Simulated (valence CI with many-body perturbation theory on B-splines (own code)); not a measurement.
# Valence orbitals of Rg⁷¹⁺

Level of theory: configuration interaction combined with many-body perturbation theory (CI+MBPT): four valence electrons over a frozen Dirac-Fock core [Kr], a basis of 9 s, 9 p, 10 d, 8 f, 5 g, 3 h, 1 i functions for each j, with the one-electron correlation potential Σ1 (screened to all orders), the two-electron term Σ2, the three-electron term Σ3, Breit, model QED; selected single and double excitations, second order for the rest (own B-spline code, finite nucleus).

The last digits are not significant, and no measured levels were compared; by estimate large intervals hold to a few tenths of a per cent, small ones and those within an open d or f shell to about a per cent. The list stops below the first excitations out of the core. Only levels of the ground parity were solved; by the run's estimate the other parity begins above the list, which can be wrong where configurations are misplaced. The start configuration was taken from a lighter ion of the sequence.

These are the spectroscopic orbitals of the CI (the correlating ones are not listed), shaped by the core and the other valence electrons. h is the expectation value of the core's Dirac-Fock operator, without the valence repulsion; Σ1 is computed up to l = 3 at one energy for each symmetry, that of its lowest orbital but kept below the first core excitation, so for empty shells it is not the orbital's own correlation shift; Breit and QED include the response of the core.

```tsv
Orbital	h (hartree)	Σ1 (cm⁻¹)	Breit (cm⁻¹)	QED (cm⁻¹)	⟨r⟩ (bohr)
5s1/2	-153.34	-14429	35825	24766	0.3753
6s1/2	-100.64	-5809	18692	13312	0.5716
7s1/2	-71.148	-3059	10811	7920	0.8101
5p1/2	-149.36	-15586	54346	5509	0.3730
6p1/2	-98.465	-6470	29078	3007	0.5719
7p1/2	-69.834	-3448	16681	1803	0.8131
5p3/2	-134.65	-10810	23043	5728	0.4166
6p3/2	-90.502	-4858	12843	3232	0.6240
7p3/2	-65.034	-2691	9238	1979	0.8746
4d3/2	-211.24	-27237	49751	-2478	0.2325
5d3/2	-128.87	-13602	22582	-809	0.4065
6d3/2	-87.311	-6393	12448	-402	0.6208
4d5/2	-205.4	-24724	31736	29.2	0.2408
5d5/2	-126.13	-13099	14762	289	0.4164
6d5/2	-85.787	-6077	8264	197	0.6326
4f5/2	-192.3	-51070	20858	-3427	0.2140
5f5/2	-120.31	-13465	9262	-1356	0.3959
4f7/2	-190.41	-40386	9339	-2103	0.2177
5f7/2	-119.39	-12277	4217	-750	0.3999
5g7/2	-115.01		829	-711	0.3623
5g9/2	-114.62		-688	-425	0.3645
```

Among the shells of the start configuration 4d4, Σ1 is largest in size for 4d3/2, where it is 0.059 % of h.

Lowest root of each symmetry, sizes in configuration state functions:

```csv
J,Parity,Roots,Reference,Variational,Second order,Change by selected CI (cm⁻¹),Change by second order (cm⁻¹)
0,even,2,26,5531,31139,-7880,-2
1,even,2,44,13962,88860,-6491,-8
2,even,2,78,18330,136487,-8152,-14
3,even,2,77,21009,162714,-8243,-14
4,even,2,85,21510,169416,-7765,-13
```

Time and hardware: the calculation behind this took 76 s on one thread of Arm Neoverse V1. The host was shared with other jobs.
